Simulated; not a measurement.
Task: These are the eigenvalues of the occupied orbitals of an atom or ion with whole-number occupations (eV). Method: Dirac Kohn-Sham, exchange-only PBE, spin-unpolarised, spherical densities, point nucleus; computed with a radial shooting solver on a logarithmic mesh with Libxc functionals.

1s1/2: -118939.0
2s1/2: -22302.69
2p1/2: -21506.38
2p3/2: -17464.07
3s1/2: -5648.811
3p1/2: -5288.304
3p3/2: -4354.186
3d3/2: -3788.537
3d5/2: -3600.283
4s1/2: -1447.969
4p1/2: -1285.315
4p3/2: -1040.434
4d3/2: -782.9768
4d5/2: -738.1265
4f5/2: -399.5943
4f7/2: -387.7974
5s1/2: -322.7316
5p1/2: -259.1684
5p3/2: -200.4367
5d3/2: -107.7209
5d5/2: -98.9962
6s1/2: -48.3964
6p1/2: -29.9986
6p3/2: -20.4888
7s1/2: -3.6245
5f5/2: -3.3374
6d3/2: -1.7550

Which element is it, and in what charge state? The configuration may be excited. Open shells, if any, fill j = l - 1/2 first.

Result: Z = 93, neptunium, charge 0: Np in [Rn] 5f4 6d1 7s2. The list shows which subshells hold electrons but not how many an open one holds; the 1s level, -4370.9 hartree, gives Z - s = 93.5 by -(Z - s)^2/2, which with screening and relativity narrows Z to a few neighbours, and the depths of the outer levels then fix element, charge and occupations together.

Time and hardware: the calculation behind this needed 0.25 s of wall time on one thread (processor not recorded).
